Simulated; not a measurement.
`CC#CC(F)(F)F` + `[OH][SnH2][F]` → `[F][SnH2][O]C(F)(F)F` + `C#CC`  (substitution at a C–C bond)

Calculated with an electronic-structure code (gas phase, PBE0-D4/def2-TZVP geometries, no zero-point term in ΔE). CCSD(T)/CBS is the MP2 limit (def2-TZVPP, def2-QZVPP) plus CCSD(T) − MP2 in def2-TZVPP, frozen cores. This one scheme is used for every species. Functionals use def2-TZVPP. Elements past krypton have def2 core potentials. For Sn outer-core shells are correlated without core-valence functions, which leaves a few kJ/mol of doubt a bond. Each species was taken in one conformer, which may not be the lowest.

`CC#CC(F)(F)F`:

```xyz
10

C    -0.180    1.583    1.338
C    -0.055    0.484    0.408
C     0.050   -0.428   -0.364
C     0.175   -1.535   -1.298
F    -0.815   -2.423   -1.144
F     1.329   -2.193   -1.131
F     0.137   -1.115   -2.568
H    -0.386    2.515    0.806
H     0.742    1.710    1.910
H    -0.997    1.401    2.041
```

`[OH][SnH2][F]`:

Cartesian coordinates in Å:
```
O -1.438 -0.449 0.173
Sn 0.313 0.379 -0.047
F 1.525 -0.726 0.955
H -1.491 -1.346 -0.165
H 0.868 0.266 -1.650
H 0.223 1.876 0.735
```

`[F][SnH2][O]C(F)(F)F`:

```xyz
9

F     1.811    1.835    0.431
Sn    0.099    1.163    0.932
O     0.193   -0.758    0.429
C    -0.171   -1.201   -0.757
F    -1.510   -1.316   -0.871
F     0.350   -2.399   -1.000
F     0.216   -0.377   -1.758
H     0.067    1.109    2.618
H    -1.055    1.943   -0.023
```

`C#CC`:

```xyz
7

C    -0.721   -0.321    1.506
C    -0.212   -0.095    0.443
C     0.403    0.180   -0.841
H    -1.173   -0.523    2.448
H    -0.329    0.101   -1.648
H     0.824    1.187   -0.863
H     1.209   -0.529   -1.045
```

CCSD(T)/CBS gives -0.28 eV.

Q: Another level gave -0.29 eV. Which?
A. CCSD(T)/def2-TZVPP
B. HF/def2-TZVPP
C. PBE/def2-TZVPP
D. PBE0/def2-TZVPP

A: A. CCSD(T)/def2-TZVPP -0.29, PBE0 -0.24, PBE -0.15, HF/def2-TZVPP -0.47 eV.

Largest T1 diagnostic among the species: 0.014.

The D4 term adds −0.04 eV with B3LYP and −0.02 eV with PBE0; it sums over pairs of atoms, weighted by their polarisabilities, and B3LYP, whose exchange is more repulsive, gets the larger term. In def2-TZVPP, CCSD(T) changes the Hartree–Fock value by +0.18 eV (the triples alone add +0.02 eV) and MP2 changes it by +0.25 eV. From PBE to PBE0 (25 % exact exchange), in def2-TZVPP and without D4, ΔE moves by −0.09 eV.

B3LYP here is the variant with VWN-RPA as its local correlation; programs differ in this.

CCSD(T)/CBS has its own doubt, a few kJ/mol and more with outer-core shells, so smaller differences from it don't rank the levels.

Wall-clock times of runs on species here (6 to 10 atoms): PBE0-D4/def2-TZVPP single point (4 runs), 0.75 to 6.5 s each on 2 to 4 threads; MP2/def2-QZVPP single point (3 runs), 8 to 23 s each on 2 to 4 threads, plus one NVIDIA H100 GPU for one of the runs; CCSD(T)/def2-TZVPP single point (4 runs), 4.6 s to 5.6 min each on 2 to 4 threads, plus one NVIDIA H100 GPU for 2 of the runs; PBE0-D4/def2-TZVP relaxation (4 runs), 4.9 s to 2.4 min each on 2 to 4 threads, plus one NVIDIA H100 GPU for one of the runs; PBE0-D4/def2-TZVP vibrational analysis (3 runs), 21 s to 2.6 min each on 2 to 4 threads. They ran on various AMD EPYC and Arm Neoverse processors (where recorded). Some hosts and some GPUs were shared, so the times are rough. The program was a development build.
